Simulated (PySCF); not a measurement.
Two species compared at the same levels of theory.

First species: C7H10OSSi.
SMILES: `[SiH3]COc1ccccc1S`

Second species: C6H14Si2.
Atom-mapped SMILES: `[CH3:1][C:2]([CH3:3])([CH3:4])[SiH2:5][C:6]#[C:7][SiH3:8]` (hydrogens: H9, H10, H11 on C1; H12, H13, H14 on C3; H15, H16, H17 on C4; H18, H19 on Si5; H20, H21, H22 on Si8)

Levels: PBE0/pcSseg-1 for dipole moment, HOMO energy, LUMO energy and HOMO–LUMO gap; GFN2-xTB for rotational constant A and rotational constant C. Geometries: GFN2-xTB. Each species is one conformer at its optimised geometry, gas phase, non-relativistic unless stated. Electronic properties by PySCF.

The conformers computed, where there is a choice (atom-mapped SMILES and torsion angles):
- `[SiH3:1][CH2:2][O:3][c:4]1[cH:5][cH:6][cH:7][cH:8][c:9]1[SH:10]`: Si1–C2–O3–C4 180°, C2–O3–C4–C5 0°, H–S10–C9–C8 180°
- `[CH3:1][C:2]([CH3:3])([CH3:4])[SiH2:5][C:6]#[C:7][SiH3:8]`: C1–C2–Si5–C6 60°

Values for the first species:

- Dipole moment: 2.75 D
- HOMO energy: -6.06 eV
- LUMO energy: -0.25 eV
- HOMO–LUMO gap: 5.81 eV
- Rotational constant A: 1.563 GHz
- Rotational constant C: 0.444 GHz

(1) Estimate the same properties for the second species, and the change in each.

Results:

(1) 
| property | first | second | second less first |
| --- | --- | --- | --- |
| dipole moment | 2.75 D | 0.62 D | -2.13 D |
| HOMO energy | -6.06 eV | -7.72 eV | -1.66 eV |
| LUMO energy | -0.25 eV | -0.44 eV | -0.19 eV |
| HOMO–LUMO gap | 5.81 eV | 7.28 eV | +1.47 eV |
| rotational constant A | 1.563 GHz | 2.896 GHz | +1.333 GHz |
| rotational constant C | 0.444 GHz | 0.521 GHz | +0.077 GHz |

On the first: The dipole matches unit charges of opposite sign 0.57 Å apart (1 e·Å = 4.8032 D).

On the second: The dipole matches unit charges of opposite sign 0.13 Å apart (1 e·Å = 4.8032 D).

Of two timed runs behind this (PBE0/pcSseg-1 NMR shielding; inputs of 20 to 22 atoms), the shorter took 64 s of wall time and the longer 94 s, on one thread of Arm Neoverse N1 (where recorded). Some hosts were shared with other jobs, which can slow a run.
